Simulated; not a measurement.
Coupled-cluster diagnostics for W(C6H5NMe2)(CO)3 (C₁₁H₁₁NO₃W).

Geometry of the singlet (PBE-D4/def2-SVP):

```
atom   x (Å)   y (Å)   z (Å)
  W1   1.166   0.882   0.572
  C2  -0.716  -0.205  -0.664
  N3  -1.395  -1.367  -0.390
  C4  -0.795  -2.646  -0.741
  C5  -2.404  -1.364   0.660
  C6   0.489  -0.210  -1.463
  C7   1.162   1.011  -1.774
  C8   0.671   2.270  -1.319
  C9  -0.446   2.265  -0.435
 C10  -1.141   1.058  -0.111
 H11  -0.552  -2.688  -1.821
 H12   0.131  -2.854  -0.158
 H13  -1.523  -3.451  -0.536
 H14  -2.856  -2.370   0.727
 H15  -3.219  -0.648   0.431
 H16  -1.974  -1.107   1.655
 H17   0.901  -1.148  -1.847
 H18   2.064   0.969  -2.401
 H19   1.185   3.204  -1.576
 H20  -0.809   3.211  -0.008
 H21  -2.006   1.114   0.557
 C22   1.064  -0.679   1.783
 O23   0.904  -1.655   2.419
 C24   1.298   2.081   2.146
 O25   1.342   2.825   3.051
 C26   3.144   0.775   0.629
 O27   4.315   0.727   0.612
```

In the def2 sets W takes a core potential; there is no spin–orbit coupling. Correlated methods freeze 15 core orbitals; core or outer-core shells of W are correlated, in sets that lack core-valence functions.

Estimate the CCSD(T) correlation energy, the shares of MP2 and (T), T1 and the reference's ⟨S²⟩ for: charge 0, singlet, own geometry in def2-SVP; and the rough time on 2 threads of AMD EPYC 7R13 on a shared host and a share (18 GiB) of an NVIDIA H100 80GB HBM3.


```
                          state     basis  correlation (eV)  MP2 share (%)  (T) share (%)     T1  ⟨S²⟩ (pure)  wall time
charge 0, singlet, own geometry  def2-SVP           -74.022           96.3            4.8  0.018  0.00 (0.00)       27 s
```
Customary marks for T1 are 0.02 (closed shells), 0.045 (open shells) and about 0.05 (3d metals). T1 stays under 0.02 throughout.
